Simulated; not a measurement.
Reactions of GaH7SSi2 (`[SiH3][S][GaH][SiH3]`).

Calculated with an electronic-structure code (gas phase, PBE0-D4/def2-TZVP geometries, no zero-point term in ΔE). CCSD(T)/CBS adds triple-zeta CCSD(T) − MP2 to the extrapolated MP2 energy (def2 sets, frozen cores). This one scheme is used for every species, atoms too. Open shells (•) are unrestricted, without spin–orbit coupling. Spin–orbit coupling would lower the free atoms: a little for S, Si; clearly for Ga. Bonds to Ga, Sc are less sure, by a few kJ/mol each and by 10 to 20 or more in all where they break to atoms, as the def2 sets lack core-valence functions. Scalar relativity is left out up to krypton. One conformer a species, not always the lowest.

(1) Order these by ΔE at CCSD(T)/CBS, lowest first. (Estimate.)
A. `[SiH3][S][GaH][SiH3]` → `[SiH3][GaH][SH]` + `[SiH2]`
B. `[SiH3][S][GaH][SiH3]` + `BS` → `B[S][GaH][SiH3]` + `[SiH3]S`
C. `[SiH3][S][GaH][SiH3]` + `O[Si]1(Cl)CO1` → `[SiH3]O[Si]1(Cl)CO1` + `[SiH3][GaH][SH]`
D. `[SiH3][S][GaH][SiH3]` → Ga• + 7 H• + S• + 2 Si•
E. `[SiH3][S][GaH][SiH3]` + HCl → `[SiH3][GaH][Cl]` + `[SiH3]S`
F. `[SiH3][S][GaH][SiH3]` + `[NH2][Sc]([OH])[OH]` → `[NH2][Sc]([OH])[O][SiH3]` + `[SiH3][GaH][SH]`
G. `[SiH3][S][GaH][SiH3]` + `[NH2][GaH][SiH3]` → `[SiH3][NH][GaH][SiH3]` + `[SiH3][GaH][SH]`
H. `[SiH3][S][GaH][SiH3]` + `N[SiH3]` → `[SiH3][NH][GaH][SiH3]` + `[SiH3]S`

Largest T1 diagnostic: 0.016, for `[NH2][Sc]([OH])[OH]`.

## Answers

(1) F (-53.2 kJ/mol), C (-41.9 kJ/mol), E (-16.6 kJ/mol), G (+6.2 kJ/mol), B (+21.9 kJ/mol), H (+43.8 kJ/mol), A (+296.8 kJ/mol), D (+3084.8 kJ/mol).

Wall times of runs on species here (2 to 12 atoms): PBE0-D4/def2-TZVP relaxation (15 runs), 0.65 s to 1.9 min each on 2 to 4 threads, plus one NVIDIA H100 GPU for 2 of the runs; PBE0-D4/def2-TZVP vibrational analysis (13 runs), 0.9 s to 2.5 min each on 2 to 4 threads, plus one NVIDIA H100 GPU for 2 of the runs. They ran on various AMD EPYC, Arm Neoverse and Intel Xeon processors (where recorded). Some hosts and some GPUs were shared with other jobs. The program was a development build.
